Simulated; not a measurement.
The numbers below are computed, except where a source is named.
Lv28+, configuration [Xe] 4f14 5d10 5f(5/2: 6, 7/2: 3) 6s1 (not the ground configuration).

Code: a radial shooting solver on a logarithmic mesh with Libxc functionals. Model: Dirac Kohn-Sham, relativistic LDA (MacDonald-Vosko exchange, VWN5 correlation), spin-unpolarised, spherical densities, finite nucleus; Fermi nuclear charge, rms radius 6.12 fm (estimated from 0.836 A^(1/3) + 0.57 fm).

Energy parts (eV):
| part | energy |
|---|---|
| total | -1407434.55 |
| kinetic | 2086613.22 |
| electron-nucleus | -3909491.50 |
| Hartree | 429674.13 |
| exchange-correlation | -14230.39 |

Orbitals (lengths in bohr, moments of r in powers of bohr; <r^-3> diverges for s and p1/2):
| orbital | occ. | eigenvalue (eV) | <r^-3> | <1/r> | <r^2> | <r^4> | small-component weight |
|---|---|---|---|---|---|---|---|
| 1s1/2 | 2 | -209711.4 | - | 202.7 | 0.0001254 | 5.068e-08 | 2.24e-01 |
| 2s1/2 | 2 | -43967.42 | - | 55.08 | 0.001767 | 5.903e-06 | 5.58e-02 |
| 2p1/2 | 2 | -43011.52 | - | 56.29 | 0.001113 | 2.984e-06 | 5.67e-02 |
| 2p3/2 | 4 | -29975.10 | 83970 | 29.88 | 0.002258 | 0.00001011 | 4.16e-02 |
| 3s1/2 | 2 | -12423.39 | - | 19.09 | 0.01177 | 0.0002143 | 1.97e-02 |
| 3p1/2 | 2 | -11930.07 | - | 19.29 | 0.01017 | 0.0001697 | 1.99e-02 |
| 3p3/2 | 4 | -8749.425 | 23270 | 12.25 | 0.01611 | 0.0004075 | 1.53e-02 |
| 3d3/2 | 4 | -7955.661 | 4242 | 12.16 | 0.01172 | 0.0002421 | 1.53e-02 |
| 3d5/2 | 6 | -7433.595 | 2736 | 11.19 | 0.01320 | 0.0002999 | 1.44e-02 |
| 4s1/2 | 2 | -4117.520 | - | 8.091 | 0.05267 | 0.003973 | 7.79e-03 |
| 4p1/2 | 2 | -3868.662 | - | 8.063 | 0.05064 | 0.003762 | 7.74e-03 |
| 4p3/2 | 4 | -2945.803 | 6981 | 5.671 | 0.07410 | 0.007911 | 6.00e-03 |
| 4d3/2 | 4 | -2554.834 | 1257 | 5.513 | 0.06959 | 0.007327 | 5.77e-03 |
| 4d5/2 | 6 | -2410.352 | 779.2 | 5.166 | 0.07606 | 0.008697 | 5.43e-03 |
| 4f5/2 | 6 | -1896.910 | 215.8 | 4.966 | 0.06387 | 0.006791 | 5.08e-03 |
| 4f7/2 | 8 | -1853.457 | 194.0 | 4.837 | 0.06665 | 0.007348 | 4.94e-03 |
| 5s1/2 | 2 | -1605.002 | - | 3.799 | 0.1964 | 0.05312 | 3.10e-03 |
| 5p1/2 | 2 | -1489.395 | - | 3.719 | 0.2008 | 0.05621 | 3.01e-03 |
| 5p3/2 | 4 | -1205.540 | 2178 | 2.810 | 0.2825 | 0.1101 | 2.33e-03 |
| 5d3/2 | 4 | -1033.352 | 368.9 | 2.643 | 0.3037 | 0.1303 | 2.12e-03 |
| 5d5/2 | 6 | -991.7214 | 226.8 | 2.507 | 0.3278 | 0.1513 | 2.00e-03 |
| 6s1/2 | 1 | -795.5274 | - | 1.957 | 0.6375 | 0.5402 | 1.29e-03 |
| 5f5/2 | 6 | -780.1154 | 54.46 | 2.258 | 0.3712 | 0.2029 | 1.67e-03 |
| 5f7/2 | 3 | -769.3386 | 48.82 | 2.212 | 0.3832 | 0.2156 | 1.63e-03 |

The highest occupied level is 5f7/2 at -769.34 eV. Summed over all electrons, <r^2> = 11.52 bohr^2, which gives a Langevin (diamagnetic) susceptibility term of -9.13 x 10^-6 cm^3/mol.

The run behind this took 0.23 s on one thread (processor not recorded).
